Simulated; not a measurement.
`[SiH3][O][SnH3]` + H₂S → `[SH][SnH3]` + silanol at 400 K and 1 bar (ligand exchange at the Sn–O bond).

Isolated molecules relaxed with PBE0-D4/def2-TZVP; ΔE leaves out vibrations. CBS: MP2 limit from def2 TZ/QZ plus the TZ coupled-cluster correction, frozen cores. This one scheme is used for every species. def2 core potentials past Kr. For Sn outer-core shells are correlated without core-valence functions, which leaves a few kJ/mol of doubt a bond.

```json
{"species": "`[SiH3][O][SnH3]`", "CCSD(T)/CBS energy (Eh)": "-581.91447", "H − E (kJ/mol)": "160.4", "S (J/(mol·K))": "398.3"}
{"species": "H₂S", "CCSD(T)/CBS energy (Eh)": "-398.97279", "H − E (kJ/mol)": "53.4", "S (J/(mol·K))": "215.9"}
{"species": "`[SH][SnH3]`", "CCSD(T)/CBS energy (Eh)": "-614.20548", "H − E (kJ/mol)": "99.8", "S (J/(mol·K))": "324.6"}
{"species": "`O[SiH3]`", "CCSD(T)/CBS energy (Eh)": "-366.69042", "H − E (kJ/mol)": "120.0", "S (J/(mol·K))": "276.4"}
```

H − E and S are ideal-gas, rigid-rotor, harmonic terms from PBE0-D4/def2-TZVP. 1 Eh = 2625.50 kJ/mol, R = 8.31446 J/(mol·K).

By hand: ΔE, ΔH, ΔS and ΔG.

ΔE = (-614.20548) + (-366.69042) − (-581.91447) − (-398.97279) = -0.00864 Eh = -22.7 kJ/mol. Δ(H − E) = 99.8 + 120.0 − 160.4 − 53.4 = 6.0, so ΔH = -16.7 kJ/mol. ΔS = 324.6 + 276.4 − 398.3 − 215.9 = -13.2 J/(mol·K). ΔG = -16.7 − 400 × (-13.2)/1000 = -11.4 kJ/mol.

By hand: the equilibrium constant, and the temperature at which ΔG would vanish if ΔH and ΔS stayed fixed.

log₁₀ K = −ΔG/(RT ln 10) = 1.5. ΔG = 0 at ΔH/ΔS = 1265 K, though so small a ΔS makes that figure unsure.

The number of gas molecules stays the same, so ΔS is small and ΔH decides. A doubt of 5 kJ/mol in ΔE shifts log₁₀ K by 0.7 here. Modes under 60 cm⁻¹, often nearly free rotors, make the harmonic entropy too high. These are equilibria of isolated gas molecules and say nothing of rates. Largest T1 diagnostic: 0.013 (customary marks: 0.02 for closed shells, 0.045 for open ones).

Wall-clock times of runs on species here (3 to 9 atoms): PBE0-D4/def2-TZVP relaxation (4 runs), 0.6 to 27 s each; PBE0-D4/def2-TZVP vibrational analysis (4 runs), 2.9 s to 1.7 min each. They ran on 2 threads (processor not recorded). The program was a development build.
